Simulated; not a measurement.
HFGe, SMILES `[F][GeH]` (charge 0, multiplicity 3).

Cartesian coordinates (Å):
```xyz
3

F      1.4218    -0.2667     0.0000
Ge    -0.0893     0.6060     0.0000
H     -1.3325    -0.3393     0.0000
```
Charge 0, spin multiplicity 3 (an excited state; the ground state of this germylene is a singlet). For a triplet, the (2e,2o) space holds a single configuration with both active orbitals singly occupied, so CASSCF equals ROHF.

Task: Give the CASSCF energy and the corrected energy for SC-NEVPT2@CASSCF(2e,2o)/cc-pVTZ // PBE0-D3(BJ)/def2-TZVP, with no orbitals frozen.

Result: 
```
Quantity                    Result
-------------------  -------------
CASSCF energy        -2175.4226 Ha
corrected energy     -2175.8287 Ha
```
